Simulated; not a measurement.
Ideal-gas functions of BH₄NOSi, SMILES `N[SiH]1BO1` at 298.15 K and 1 bar, from a frequency run at PBE0-D4/def2-TZVP.

Molar mass 72.94 g/mol, point group C1 (symmetry number 1), electronic degeneracy 1, moments of inertia 29.14, 116.453, 116.654 u Å². Harmonic wavenumbers (cm⁻¹, unscaled): 240, 263, 312, 345, 552, 631, 699, 743, 792, 904, 937, 1023, 1321, 1579, 2260, 2665, 3618, 3719.

Use S(trans) = R[1.5 ln M + 2.5 ln T − 1.1517]; rotational temperatures θ = 24.2544 K / I; S(rot) = R[ln(√π/σ · √(T³/θAθBθC)) + 1.5]; for each mode x = 1.438777 ν̃/T, S = R[x/(eˣ − 1) − ln(1 − e⁻ˣ)] and H = RT x/(eˣ − 1); 1 cm⁻¹ = 0.0119627 kJ/mol; R = 8.31446 J/(mol·K).

Question: By hand: the entropy, in J/(mol·K).

Answer: Translation 162.4. Rotation: θ = 0.8323, 0.2083, 0.2079 K, giving 102.1. Vibration, mode by mode: 7.54, 6.87, 5.66, 4.97, 2.26, 1.67, 1.29, 1.08, 0.90, 0.58, 0.50, 0.36, 0.10, 0.04, 0.00, 0.00, 0.00, 0.00, in all 33.8. Electronic 0.0. Sum 298.3 J/(mol·K).

Question: By hand: H − E and G − E in kJ/mol, counted from the electronic energy.

Answer: Zero-point energy ½ × 22603 × 0.0119627 = 135.2; thermal vibration 6.6; translation, rotation and pV give 4 RT = 9.9. H − E = 151.7 kJ/mol, and G − E = 151.7 − 298.15 × 298.3/1000 = 62.8 kJ/mol.

Vibration gives 11 % of the entropy. The sum counts one conformer and one mirror image; others add a mixing term.

Wall-clock times of runs on this molecule (8 atoms): PBE0-D4/def2-TZVP relaxation, 22 s; PBE0-D4/def2-TZVP vibrational analysis, 73 s. They ran on 2 threads of AMD EPYC 7B13. The hosts were shared, so the times are rough. The program was a development build.
